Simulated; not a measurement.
A set of 12 reactions (group exchange), with CCSD(T)/CBS values in kJ/mol:

```csv
reaction,ΔE
`O=C(Cl)C(F)(F)F` + `C=CC` → `C=C(C)C(=O)Cl` + `FC(F)F`,-56.5
`[F][AlH][SiH2]Cl` + `CC(=N)N` → `N=[C](N)[AlH][F]` + `C[SiH2]Cl`,-28.6
`CC(C)[NH][InH][F]` + `C=C` → `C=[CH][InH][F]` + `CC(C)N`,30.2
`[GaH2][C]1=NC1` + `COC(C)C` → `C[CH](C)[GaH2]` + `COC1=NC1`,11.1
`CC1[SiH2][SiH2]1` + `NB1CO1` → `CC1OB1N` + `C1[SiH2][SiH2]1`,-22.9
`CC[Se]BF` + BH₃ → `B[Se]CC` + `BF`,-26.8
`[SiH3]B[SiH3]` + `CS[SiH3]` → `[SiH3]BCS[SiH3]` + SiH₄,-20.4
`C#C[SiH2][GeH3]` + `[SiH3]Cl` → `Cl[SiH2][SiH2][GeH3]` + `C#C`,28.3
`CNC(N)[SiH3]` + `CC[SiH2]O` → `O[SiH2]CC[SiH3]` + `CNCN`,-13.7
`[SiH3][SiH2][TeH]` + `[AlH2][NH][SiH3]` → `[SiH3][NH][AlH][TeH]` + `[SiH3][SiH3]`,-58.9
`N#C[SiH](C#N)C#N` + `CBr` → `N#CCBr` + `N#C[SiH2]C#N`,45.1
`[CH3][GaH][CH3]` + `C=O` → `[CH3][GaH][CH]=O` + CH₄,6.7
```

Calculated with an electronic-structure code (gas phase, PBE0-D4/def2-TZVP geometries, no zero-point term in ΔE). CCSD(T)/CBS adds triple-zeta CCSD(T) − MP2 to the extrapolated MP2 energy (def2 sets, frozen cores). This one scheme is used for every species. DFT in def2-TZVPP. B3LYP here is the variant with VWN-RPA as its local correlation; programs differ in this. Elements past krypton have def2 core potentials. For Br, Ga, Ge, In, Se, Te outer-core shells are correlated without core-valence functions, which leaves a few kJ/mol of doubt a bond. Scalar relativity is left out up to krypton. One conformer a species, not always the lowest.

Question: Give the mean, mean absolute and largest difference (level minus CCSD(T)/CBS, kJ/mol) for: PBE-D4, PBE0-D4, B3LYP-D4, B2PLYP, B3LYP, HF/def2-TZVPP, MP2/def2-TZVPP, SCS-MP2/def2-TZVPP, CCSD/def2-TZVPP, CCSD(T)/def2-TZVPP, HF/def2-QZVPP, MP2/def2-QZVPP, SCS-MP2/def2-QZVPP, CCSD/CBS(def2). (Estimate.)

Answer: Computed: 
```
             level  mean  mean absolute  largest
            PBE-D4  -2.9            6.0    -12.5
           PBE0-D4  -2.3            4.7     -9.6
          B3LYP-D4  -1.8            2.5     -7.8
            B2PLYP  -0.9            2.4      7.8
             B3LYP  -1.0            4.3     -9.5
     HF/def2-TZVPP   2.1            6.4     17.3
    MP2/def2-TZVPP  -1.3            3.6      9.2
SCS-MP2/def2-TZVPP   0.2            2.8     12.3
   CCSD/def2-TZVPP   0.4            2.5     -5.8
CCSD(T)/def2-TZVPP  -0.2            1.2     -4.1
     HF/def2-QZVPP   2.3            6.3     18.1
    MP2/def2-QZVPP  -1.1            3.4     -8.3
SCS-MP2/def2-QZVPP   0.4            2.7     11.3
    CCSD/CBS(def2)   0.7            1.3      2.5
```

The largest T1 diagnostic in the set is 0.015, for `C=O` (customary mark 0.02).

CCSD(T)/CBS is a level of theory with its own doubt, and the functionals carry their triple-zeta basis error, so these figures describe this set and don't rank the functionals.

Wall times of runs on species here (4 to 15 atoms): PBE-D4/def2-TZVPP single point (48 runs), 0.3 to 5.5 s each on 2 to 4 threads, plus one NVIDIA H100 GPU for 2 of the runs; B3LYP-D4/def2-TZVPP single point (48 runs), 0.4 to 9 s each on 2 to 4 threads, plus one NVIDIA H100 GPU for 2 of the runs; PBE0-D4/def2-TZVP relaxation (48 runs), 0.85 s to 4.2 min each on 2 to 4 threads, plus one NVIDIA H100 GPU for 3 of the runs; PBE0-D4/def2-TZVP vibrational analysis (39 runs), 1.7 s to 4.8 min each on 2 to 4 threads, plus one NVIDIA H100 GPU for 2 of the runs. They ran on various AMD EPYC, Arm Neoverse and Intel Xeon processors (where recorded). Some hosts and some GPUs were shared, so the times are rough. The program was a development build.
